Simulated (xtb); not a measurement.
Relaxation of Zn(Et)(SH) (intended: SMILES C[CH2][Zn][SH]; torsions set: Zn1-C2-C3-H6 = 120 deg). Method: GFN2-xTB as run in xtb 6.7.1.

```bash
xtb start.xyz --gfn 2 --chrg 0 --uhf 0 --ohess vtight --cycles 600 --iterations 500
```

```xyz
10

Zn    -0.706682     0.562589     1.087827
C      0.725924     0.278606    -0.357259
C      0.358220    -0.763841    -1.405575
H      1.648432    -0.017463     0.139136
H      0.915605     1.232664    -0.845405
H      0.332138    -0.335283    -2.405531
H     -0.612046    -1.215471    -1.199950
H      1.101831    -1.562895    -1.404081
S     -2.323985     0.891225     2.703656
H     -1.439476     0.930092     3.687278
```

Output:

```
   -------------------------------------------------
          |                Calculation Setup                |
           -------------------------------------------------

          program call               : xtb start.xyz --gfn 2 --chrg 0 --uhf 0 --ohess vtight --cycles 600 --iterations 500
          coordinate file            : start.xyz


           -------------------------------------------------
          |                 G F N 2 - x T B                 |
           -------------------------------------------------

        Reference                      10.1021/acs.jctc.8b01176
      * Hamiltonian:
        H0-scaling (s, p, d)           1.850000    2.230000    2.230000
        zeta-weighting                 0.500000
      * Dispersion:
        s8                             2.700000
        a1                             0.520000
        a2                             5.000000
        s9                             5.000000
      * Repulsion:
        kExp                           1.500000    1.000000
        rExp                           1.000000
      * Coulomb:
        alpha                          2.000000
        third order                    shell-resolved
        anisotropic                    true
        a3                             3.000000
        a5                             4.000000
        cn-shift                       1.200000
        cn-exp                         4.000000
        max-rad                        5.000000


          ...................................................
          :                      SETUP                      :
          :.................................................:
          :  # basis functions                  28          :
          :  # atomic orbitals                  27          :
          :  # shells                           15          :
          :  # electrons                        22          :
          :  max. iterations                   500          :
          :  Hamiltonian                  GFN2-xTB          :
          :  restarted?                      false          :
          :  GBSA solvation                  false          :
          :  PC potential                    false          :
          :  electronic temp.          300.0000000     K    :
          :  accuracy                    1.0000000          :
          :  -> integral cutoff          0.2500000E+02      :
          :  -> integral neglect         0.1000000E-07      :
          :  -> SCF convergence          0.1000000E-05 Eh   :
          :  -> wf. convergence          0.1000000E-03 e    :
          :  Broyden damping             0.4000000          :
          :  net charge                          0          :
          :  unpaired electrons                  0          :
          ...................................................

 iter      E             dE          RMSdq      gap      omega  full diag
   1    -11.1207230 -0.111207E+02  0.737E+00    4.10       0.0  T
   2    -11.1304462 -0.972320E-02  0.389E+00    3.64       1.0  T
   3    -11.1489109 -0.184647E-01  0.310E+00    3.67       1.0  T
   4    -11.2267798 -0.778689E-01  0.498E-01    3.49       1.0  T
   5    -11.2274274 -0.647612E-03  0.227E-01    3.57       1.0  T
   6    -11.2275131 -0.857508E-04  0.119E-01    3.52       1.0  T
   7    -11.2275558 -0.426609E-04  0.291E-02    3.54       1.1  T
   8    -11.2275626 -0.677290E-05  0.104E-02    3.53       3.0  T
   9    -11.2275630 -0.476799E-06  0.362E-03    3.53       8.7  T
  10    -11.2275630  0.127090E-07  0.192E-03    3.54      16.5  T
  11    -11.2275631 -0.293258E-07  0.775E-04    3.53      40.8  T
  12    -11.2275631 -0.797822E-08  0.162E-04    3.54     195.8  T

   *** convergence criteria satisfied after 12 iterations ***

         #    Occupation            Energy/Eh            Energy/eV
      -------------------------------------------------------------
         1        2.0000           -0.6928957             -18.8547
       ...           ...                  ...                  ...
         5        2.0000           -0.5093158             -13.8592
         6        2.0000           -0.4820527             -13.1173
         7        2.0000           -0.4784469             -13.0192
         8        2.0000           -0.4589182             -12.4878
         9        2.0000           -0.4497530             -12.2384
        10        2.0000           -0.3788881             -10.3101
        11        2.0000           -0.3698202             -10.0633 (HOMO)
        12                         -0.2399057              -6.5282 (LUMO)
        13                         -0.1426064              -3.8805
        14                         -0.0978540              -2.6627
        15                         -0.0924406              -2.5154
        16                         -0.0021190              -0.0577
       ...                                ...                  ...
[...]
    10   1 H    0.970 --     9 S    0.944
 ---------------------------------------------------------------------------

Topologies differ in total number of bonds
Writing topology from bond orders to xtbtopo.mol

molecular dipole:
                 x           y           z       tot (Debye)
 q only:        1.131       0.376      -0.412
   full:        1.288       0.493      -0.340       3.612
molecular quadrupole (traceless):
                xx          xy          yy          xz          yz          zz
 q only:       -5.203      -0.556       3.019       5.876       3.097       2.185
  q+dip:       -7.200      -1.559       3.659       6.859       3.839       3.541
   full:       -7.642      -1.273       3.930       7.784       4.404       3.713

           -------------------------------------------------
          |                Geometry Summary                 |
           -------------------------------------------------

      molecular mass/u    :      127.5116862
   center of mass at/Å    :       -0.4416318       0.3480041       1.1048567
  moments of inertia/u·Å² :        0.6063526E+02   0.2824719E+03   0.3368247E+03
Molecule has no symmetry elements
It seems to be the C1 point group
rotational constants/cm⁻¹ :        0.2780170E+00   0.5967898E-01   0.5004868E-01

 * 9 selected distances

     #   Z          #   Z                                           value/Å
     1  30 Zn       2   6 C                                       2.0448732
     2   6 C        3   6 C                                       1.5226931
     2   6 C        4   1 H                                       1.0872908
     2   6 C        5   1 H                                       1.0872325 (min)
     3   6 C        6   1 H                                       1.0915552
     3   6 C        7   1 H                                       1.0898895
     3   6 C        8   1 H                                       1.0899762
     1  30 Zn       9  16 S                                       2.3015895 (max)
     9  16 S       10   1 H                                       1.3196673

 * 5 distinct bonds (by element types)

   Z      Z             #   av. dist./Å        max./Å        min./Å
   1 H    6 C           5     1.0891888     1.0915552     1.0872325
   6 C    6 C           1     1.5226931     1.5226931     1.5226931
   1 H   16 S           1     1.3196673     1.3196673     1.3196673
   6 C   30 Zn          1     2.0448732     2.0448732     2.0448732
  16 S   30 Zn          1     2.3015895     2.3015895     2.3015895

           -------------------------------------------------
          |               Frequency Printout                |
           -------------------------------------------------
 projected vibrational frequencies (cm⁻¹)
eigval :       -0.00    -0.00    -0.00     0.00     0.00     0.00
eigval :       32.24    37.24   106.14   183.30   202.50   253.36
eigval :      422.38   505.02   615.84   927.47   983.01  1053.15
eigval :     1184.12  1224.76  1412.44  1467.56  1487.92  1496.90
eigval :     2496.42  2976.57  2992.36  3005.10  3008.60  3010.00
 reduced masses (amu)
   1: 22.49   2: 28.15   3: 42.33   4: 26.08   5: 42.49   6: 39.62   7: 29.15   8: 17.48
   9:  2.95  10: 23.09  11:  4.10  12: 37.01  13: 20.25  14:  3.45  15:  3.13  16:  1.53
  17:  2.34  18: 10.14  19:  4.31  20:  3.83  21:  2.86  22:  2.03  23:  1.57  24:  1.51
  25:  1.94  26:  1.87  27:  1.95  28:  1.33  29:  2.01  30:  1.51
 IR intensities (km·mol⁻¹)
   1:  1.48   2:  0.70   3:  1.72   4:  2.34   5:  0.49   6:  0.41   7:  2.90   8:  5.98
   9: 40.03  10:  6.92  11:  3.42  12: 32.86  13: 43.77  14: 56.84  15: 45.32  16:  0.73
  17:  9.40  18:  2.00  19: 64.73  20:  2.05  21:  3.39  22:  1.47  23:  4.44  24:  7.14
  25: 97.14  26: 53.28  27:  0.12  28:  3.47  29: 61.60  30: 52.34
 Raman intensities (Ä⁴*amu⁻¹)
   1:  0.00   2:  0.00   3:  0.00   4:  0.00   5:  0.00   6:  0.00   7:  0.00   8:  0.00
   9:  0.00  10:  0.00  11:  0.00  12:  0.00  13:  0.00  14:  0.00  15:  0.00  16:  0.00
  17:  0.00  18:  0.00  19:  0.00  20:  0.00  21:  0.00  22:  0.00  23:  0.00  24:  0.00
  25:  0.00  26:  0.00  27:  0.00  28:  0.00  29:  0.00  30:  0.00
 output can be read by thermo (or use thermo option).
 writing <g98.out> molden fake output.
 recommended (thermochemical) frequency scaling factor: 1.0
           -------------------------------------------------
          |             Thermodynamic Functions             |
           -------------------------------------------------

c1  symmetry found (for desy threshold:  0.10E+00) used in thermo

          ...................................................
          :                      SETUP                      :
          :.................................................:
          :  # frequencies                          24      :
          :  # imaginary freq.                       0      :
          :  linear?                             false      :
          :  only rotor calc.                    false      :
          :  symmetry                               c1      :
          :  rotational number                       1      :
          :  scaling factor                  1.0000000      :
          :  rotor cutoff                   50.0000000 cm⁻¹ :
          :  imag. cutoff                  -20.0000000 cm⁻¹ :
          :.................................................:

    mode    ω/cm⁻¹     T·S(HO)/kcal·mol⁻¹    T·S(FR)/kcal·mol⁻¹   T·S(vib)
   ------------------------------------------------------------------------
       1     32.24    -1.69543 ( 14.74%)    -1.18585 ( 85.26%)    -1.26097
       2     37.24    -1.61029 ( 23.52%)    -1.14327 ( 76.48%)    -1.25313
       3    106.14    -0.99532 ( 95.31%)    -0.83335 (  4.69%)    -0.98772
       4    183.30    -0.68411 ( 99.45%)    -0.67158 (  0.55%)    -0.68404
       5    202.50    -0.62918 ( 99.63%)    -0.64208 (  0.37%)    -0.62922
       6    253.36    -0.50897 ( 99.85%)    -0.57572 (  0.15%)    -0.50907
   ------------------------------------------------------------------------

   temp. (K)  partition function   enthalpy   heat capacity  entropy
                                   cal/mol     cal/K/mol   cal/K/mol   J/K/mol
 298.15  VIB   561.                 3085.819     15.300     20.248
         ROT  0.183E+06              888.752      2.981     27.066
         INT  0.103E+09             3974.572     18.281     47.314
         TR   0.139E+28             1481.254      4.968     40.424
         TOT                        5455.8256    23.2494    87.7386   367.0981

       T/K    H(0)-H(T)+PV         H(T)/Eh          T*S/Eh         G(T)/Eh
   ------------------------------------------------------------------------
    298.15    0.869441E-02    0.795099E-01    0.416874E-01    0.378225E-01
   ------------------------------------------------------------------------

         :::::::::::::::::::::::::::::::::::::::::::::::::::::
         ::                  THERMODYNAMIC                  ::
         :::::::::::::::::::::::::::::::::::::::::::::::::::::
         :: total free energy         -11.082569789398 Eh   ::
         ::.................................................::
         :: total energy              -11.120392264392 Eh   ::
         :: zero point energy           0.070815482876 Eh   ::
         :: G(RRHO) w/o ZPVE           -0.032993007882 Eh   ::
         :: G(RRHO) contrib.            0.037822474994 Eh   ::
         :::::::::::::::::::::::::::::::::::::::::::::::::::::

optimized geometry written to: xtbopt.xyz


           -------------------------------------------------
          | TOTAL ENERGY              -11.120392264392 Eh   |
          | TOTAL ENTHALPY            -11.040882369936 Eh   |
          | TOTAL FREE ENERGY         -11.082569789398 Eh   |
          | GRADIENT NORM               0.000160897802 Eh/α |
          | HOMO-LUMO GAP               3.067495790977 eV   |
           -------------------------------------------------
```

Outcome: the intended bonds are there; minimum. On the way the run lingered on a plateau 0.146 eV above its end. Bonds are judged by distance (1.2 times the sum of covalent radii, 1.32 for bridging hydrogen, 1.5 where pieces are held stiffly; atoms across a flat four-ring of two O, N, S or halogen bridges, and doubly bridged s-block atoms, are not joined).
